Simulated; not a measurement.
Reactions of `CB[SiH](O)[SiH3]`.

Isolated molecules relaxed with PBE0-D4/def2-TZVP; ΔE leaves out vibrations. CBS: MP2 limit from def2 TZ/QZ plus the TZ coupled-cluster correction, frozen cores. This one scheme is used for every species. Elements past krypton have def2 core potentials. For As, Se, Te outer-core shells are correlated without core-valence functions, which leaves a few kJ/mol of doubt a bond. Scalar relativity is left out up to krypton. Each species was taken in one conformer, which may not be the lowest.

**Question.** Order these by ΔE at CCSD(T)/CBS, lowest first. (An estimate is asked.)
A. `CB[SiH](O)[SiH3]` + arsine → `[SiH3][AsH2]` + `CB[SiH2]O`
B. `CB[SiH](O)[SiH3]` + `[OH][AlH2]` → `C[O][AlH2]` + `B[SiH](O)[SiH3]`
C. `CB[SiH](O)[SiH3]` + CH₃OH → `OC[SiH](O)[SiH3]` + `BC`
D. `CB[SiH](O)[SiH3]` + CH₃OH → `CBOC` + `O[SiH2][SiH3]`
E. `CB[SiH](O)[SiH3]` + H₂Te → `CB[TeH]` + `O[SiH2][SiH3]`
F. `CB[SiH](O)[SiH3]` + `N=C[SeH]` → `[SiH3]/N=C\[SeH]` + `CB[SiH2]O`
G. `CB[SiH](O)[SiH3]` + CH₃OH → `CO[SiH](O)[SiH3]` + `BC`
H. `CB[SiH](O)[SiH3]` + acetic acid → `COC(C)=O` + `B[SiH](O)[SiH3]`

**Answer.** D (-170.3 kJ/mol), G (-127.8 kJ/mol), E (-98.7 kJ/mol), F (-43.5 kJ/mol), A (-28.7 kJ/mol), C (-2.8 kJ/mol), H (+91.9 kJ/mol), B (+110.6 kJ/mol).

Largest T1 diagnostic: 0.015, for `CC(=O)O`.

Wall-clock times of runs on species here (3 to 14 atoms): PBE0-D4/def2-TZVP relaxation (19 runs), 1.4 to 92 s each; PBE0-D4/def2-TZVP vibrational analysis (16 runs), 1.5 s to 4.1 min each. They ran on 2 to 4 threads of various AMD EPYC, Arm Neoverse and Intel Xeon processors (where recorded). Some hosts were shared, so the times are rough. The program was a development build.
